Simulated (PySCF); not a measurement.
# Computed properties of cyclobutylmethylsilane (C5H12Si), SMILES [SiH3]CC1CCC1

cyclobutylmethylsilane (C5H12Si), SMILES [SiH3]CC1CCC1. The structure is a stationary point at r2SCAN-D4/def2-SVP. Other conformers were not sampled. All values are computed for the isolated molecule unless a solvent is named; none is compared with measurement here.

**Structure.** All 48 harmonic modes at r2SCAN-D4/def2-SVP (PySCF) are real, so it is a minimum. With heavy atoms numbered as in [SiH3:1][CH2:2][CH:3]1[CH2:4][CH2:5][CH2:6]1, the shortest bond between them is C2–C3 at 1.524 Å and the longest Si1–C2 at 1.890 Å.

**Vibrations.** The strongest infrared lines (harmonic, unscaled, degenerate partners summed) lie at 919 cm⁻¹ (233 km/mol, H 90 %, Si 10 %), 2218 cm⁻¹ (131 km/mol, H 96 %), 2217 cm⁻¹ (107 km/mol, H 97 %). The softest mode is at 80 cm⁻¹ and the zero-point energy is 95.9 kcal/mol.

**Electronic structure.** M06-2X/def2-TZVP (PySCF) places the frontier levels at -9.13 and 1.43 eV, a gap of 10.56 eV, and gives a dipole moment of 0.76 D. PBE/def2-TZVP (PySCF) at the same geometry gives -6.79 and -0.03 eV, so its gap is 3.80 eV narrower. An orbital gap is neither the optical nor the fundamental gap.

**Excitations.** TDA-ωB97X/def2-SVPD (PySCF) has S1 at 8.28 eV (150 nm, f = 0.055, bright); the most intense of the 6 singlets computed lies at 8.28 eV (f = 0.06). T1 (TDA) is at 7.90 eV, 0.38 eV under S1. TDA-PBE/def2-SVPD (PySCF) puts S1 at 6.74 eV. No vertical singlet excitation falls in the visible range (under 3.1 eV).

**NMR.** GIAO shifts at KT2/pcSseg-1 (PySCF) (non-relativistic, atoms alike by connectivity averaged): ¹³C from 21.7 to 43.1 ppm against TMS; ¹H from 1.2 to 4.1 ppm against TMS; ²⁹Si at -73.8 ppm against TMS.

**Solvation.** SMD-PBE0/6-31G* (PySCF) gives 2.1 kcal/mol in water, -3.7 kcal/mol in toluene, -3.3 kcal/mol in ethylethanoate (1 M in both phases, gas-phase geometry).
